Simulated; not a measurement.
Species: Nb4+. Configuration: [Ar] 3d10 4p6 4d1 5d2 (not the ground configuration). Method: non-relativistic Kohn-Sham, BLYP, spin-polarised, spherical densities, point nucleus; open shells are filled with parallel spins first (spin-orbit coupling, left out, can overturn this in heavy ions); relativity is left out, which matters for an element this heavy; computed with a radial shooting solver on a logarithmic mesh with Libxc functionals.

Local quantities along the radius. ELF = 1/(1 + alpha^2) is the electron localisation function; alpha = (tau - tau_W)/tau_unif compares the Pauli kinetic energy density with that of the uniform gas (summed over spins); 4 pi r^2 rho is in e/bohr; s = |grad rho|/(2 (3 pi^2)^(1/3) rho^(4/3)) is the reduced gradient.

r (bohr)	ELF	alpha	4 pi r^2 rho	s
0.002895	1.000	0.02172	3.979	0.3950
0.003344	0.999	0.02283	5.115	0.3997
0.003862	0.999	0.02417	6.539	0.4053
0.00446	0.999	0.02583	8.305	0.4118
0.005151	0.999	0.02789	10.47	0.4194
0.005901	0.999	0.03031	12.92	0.4278
0.006815	0.999	0.03355	15.99	0.4381
0.007871	0.999	0.03774	19.57	0.4503
0.00909	0.998	0.04323	23.63	0.4647
0.0105	0.997	0.05058	28.10	0.4815
0.01212	0.996	0.06063	32.85	0.5014
0.014	0.994	0.07470	37.65	0.5249
0.01617	0.991	0.09493	42.19	0.5523
0.01867	0.985	0.1249	46.10	0.5839
0.02157	0.972	0.1705	48.99	0.6198
0.02491	0.945	0.2416	50.52	0.6585
0.02876	0.888	0.3543	50.54	0.6965
0.03322	0.780	0.5312	49.17	0.7256
0.03836	0.614	0.7931	46.89	0.7310
0.04431	0.442	1.125	44.56	0.6926
0.05117	0.332	1.418	43.25	0.5976
0.05909	0.309	1.494	43.92	0.4653
0.06825	0.371	1.302	47.04	0.3486
0.07882	0.501	0.9978	52.16	0.2910
0.09102	0.643	0.7455	57.81	0.2960
0.1051	0.736	0.5984	61.89	0.3445
0.1204	0.765	0.5537	62.51	0.4130
0.1391	0.728	0.6118	58.97	0.4940
0.1606	0.600	0.8172	52.12	0.5593
0.1855	0.411	1.197	44.73	0.5600
0.2142	0.295	1.545	39.99	0.4501
0.2474	0.323	1.449	39.73	0.2916
0.2858	0.480	1.042	43.06	0.2169
0.33	0.657	0.7224	46.66	0.2484
0.3811	0.756	0.5688	46.77	0.3406
0.4402	0.776	0.5376	41.60	0.4669
0.5083	0.718	0.6260	32.35	0.6218
0.5871	0.539	0.9247	22.25	0.7857
0.678	0.281	1.601	14.44	0.8603
0.783	0.170	2.210	10.25	0.6933
0.9043	0.254	1.712	8.897	0.4543
1.044	0.499	1.002	8.520	0.4337
1.206	0.662	0.7140	7.603	0.5903
1.393	0.662	0.7144	5.779	0.8542
1.609	0.482	1.036	3.629	1.230
1.858	0.143	2.452	1.922	1.662
2.146	0.026	6.125	1.021	1.585
2.458	0.034	5.299	0.7983	0.6473
2.839	0.126	2.635	0.8703	0.3509
3.278	0.219	1.890	0.8857	0.7019
3.786	0.219	1.890	0.7024	1.245
4.373	0.148	2.396	0.4171	2.050
5.05	0.066	3.767	0.1821	3.427
5.832	0.018	7.399	0.05719	6.097
6.735	0.003	18.50	0.01252	11.91
7.779	0.000	60.56	0.001831	26.16
8.983	0.000	268.8	0.0001695	66.14

On this mesh the ELF has minima near r = 0.059, 0.21, 0.78, 2.1 bohr, which separate the shells, and maxima near 0.12 (0.77), 0.44 (0.78), 1.2 (0.66), 3.3 (0.22).

Self-consistent cycle (total energy in hartree, residual of the potential): 1: -3738.557836, 1e+01; 2: -3743.869961, 5e+00; 3: -3746.102112, 4e-01; 4: -3746.104950, 2e-01; 5: -3746.109716, 6e-02; 6: -3746.110043, 2e-03; 7: -3746.110043, 3e-04; 8: -3746.110043, 1e-04; 9: -3746.110043, 1e-05; 10: -3746.110043, 7e-06; 11: -3746.110043, 3e-06; 12: -3746.110043, 8e-08; 13: -3746.110043, 2e-08; 14: -3746.110043, 2e-09.

Run time: the run behind this took 0.25 s (wall time) on one thread of Arm Neoverse N1. The host was shared with other jobs.
